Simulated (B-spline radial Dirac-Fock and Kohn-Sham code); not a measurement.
# Fm²⁺: N4-O23O23 lines in intermediate coupling

System: fermium as Fm²⁺ in the configuration 1s2 2s2 2p6 3s2 3p6 3d10 4s2 4p6 4d10 4f14 5s2 5p6 5d10 5f12 6s2 6p6, inside a Watson sphere of charge -2 and radius 2.4 Å (a model of the Madelung potential; inside it an electron's potential energy is raised by 12.0 eV).

The computed values come from a radial B-spline solver: Dirac-Fock (average of configuration) total-energy differences with a finite nucleus, the Breit interaction including its frequency dependence, and self-energy and vacuum-polarisation corrections. The two-hole levels come from diagonalising the Coulomb interaction among the jj configurations; intensities are independent-particle Coulomb rates. Kinetic energies are from the vacuum level. Electron correlation is not included. Open outer shells are spectators and are not coupled to the holes.

| kinetic energy (eV) | J | leading jj holes (weight) | leading LS term (weight) | intensity (%) |
| --- | --- | --- | --- | --- |
| 293.0 | 0 | O2O2 (1.00) | ³P0 (0.64) | 20.9 |
| 390.2 | 2 | O2O3 (1.00) | ¹D2 (0.69) | 59.7 |
| 393.3 | 1 | O2O3 (1.00) | ³P1 (1.00) | 1.7 |
| 481.6 | 0 | O3O3 (1.00) | ¹S0 (0.64) | 1.5 |
| 487.8 | 2 | O3O3 (1.00) | ³P2 (0.69) | 16.3 |

The strongest line, by its leading LS label ¹D2, lies at 390.2 eV. The mean weight of the leading component is 1.00 in jj and 0.73 in LS coupling, so jj labels describe these levels better.
